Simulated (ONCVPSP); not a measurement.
# Building the ONCV potential for iodine (PBE, scalar-relativistic).

- Element: I
- Generator: ONCVPSP 4.0.1
- Type: optimised norm-conserving Vanderbilt (ONCV)
- Functional: PBE
- Relativity: scalar-relativistic
- Frozen core: [Kr] 4d10
- Valence charge: 7
- Reference configuration: 5s2 5p5
- Partial waves: 5s: rc 1.40 bohr, ncon 5, nbas 10, qcut 5.2 1/bohr, 2 projectors, debl 1 Ha; 5p: rc 1.40 bohr, ncon 4, nbas 8, qcut 5.8 1/bohr, local
- Local potential: the p channel
- Core correction: none

(1) Does this generation succeed?

Results:

(1) No. ONCVPSP 4.0.1 stopped with "optimize: ERROR ps0norm > uunorm, code will stop": the continuity conditions at rc already need more norm inside rc than the all-electron wave has, so norm conservation cannot be met. It happened in the s channel.

Cost: the ONCVPSP run behind this lasted 0.48 s of wall time on one thread (processor not recorded).
